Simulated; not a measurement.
`C[SiH2][GeH3]` + `NC(=O)S` → `O=C(S)[NH][GeH3]` + `C[SiH3]` at 700 K and 1 bar (cleavage of the Ge–Si bond).

Isolated molecules relaxed with PBE0-D4/def2-TZVP; ΔE leaves out vibrations. CBS: MP2 limit from def2 TZ/QZ plus the TZ coupled-cluster correction, frozen cores. This one scheme is used for every species. For Ge outer-core shells are correlated without core-valence functions, which leaves a few kJ/mol of doubt a bond. Scalar relativity is left out up to krypton. One conformer a species, not always the lowest.

```json
{"species": "`C[SiH2][GeH3]`", "CCSD(T)/CBS energy (Eh)": "-2408.05773", "H − E (kJ/mol)": "280.1", "S (J/(mol·K))": "460.4"}
{"species": "`NC(=O)S`", "CCSD(T)/CBS energy (Eh)": "-567.51398", "H − E (kJ/mol)": "174.0", "S (J/(mol·K))": "376.6"}
{"species": "`O=C(S)[NH][GeH3]`", "CCSD(T)/CBS energy (Eh)": "-2644.83638", "H − E (kJ/mol)": "236.0", "S (J/(mol·K))": "479.6"}
{"species": "`C[SiH3]`", "CCSD(T)/CBS energy (Eh)": "-330.73916", "H − E (kJ/mol)": "210.8", "S (J/(mol·K))": "332.0"}
```

H − E and S are ideal-gas, rigid-rotor, harmonic terms from PBE0-D4/def2-TZVP, for one conformer and one mirror image of each species. 1 Eh = 2625.50 kJ/mol, R = 8.31446 J/(mol·K).

**Question.** By hand: ΔE, ΔH, ΔS and ΔG.

**Answer.** ΔE = (-2644.83638) + (-330.73916) − (-2408.05773) − (-567.51398) = -0.00383 Eh = -10.1 kJ/mol. Δ(H − E) = 236.0 + 210.8 − 280.1 − 174.0 = -7.3, so ΔH = -17.4 kJ/mol. ΔS = 479.6 + 332.0 − 460.4 − 376.6 = -25.4 J/(mol·K). ΔG = -17.4 − 700 × (-25.4)/1000 = 0.4 kJ/mol.

**Question.** By hand: the equilibrium constant, and the temperature at which ΔG would vanish if ΔH and ΔS stayed fixed.

**Answer.** log₁₀ K = −ΔG/(RT ln 10) = 0.0. ΔG = 0 at ΔH/ΔS = 685 K.

TΔS isn't small against ΔH here. The sign of ΔG lies within the doubt. A doubt of 5 kJ/mol in ΔE shifts log₁₀ K by 0.4 here. Other conformers and mirror images would add mixing entropy, several J/(mol·K) or more a flexible species. These are equilibria of isolated gas molecules and say nothing of rates. Largest T1 diagnostic: 0.015 (customary marks: 0.02 for closed shells, 0.045 for open ones).

Wall times of runs on species here (7 to 11 atoms): PBE0-D4/def2-TZVP relaxation (4 runs), 2.9 to 35 s each; PBE0-D4/def2-TZVP vibrational analysis (4 runs), 18 s to 3.6 min each. They ran on 2 to 4 threads of Arm Neoverse V1 or Arm Neoverse V2 (where recorded). Some hosts were shared with other jobs. The program was a development build.
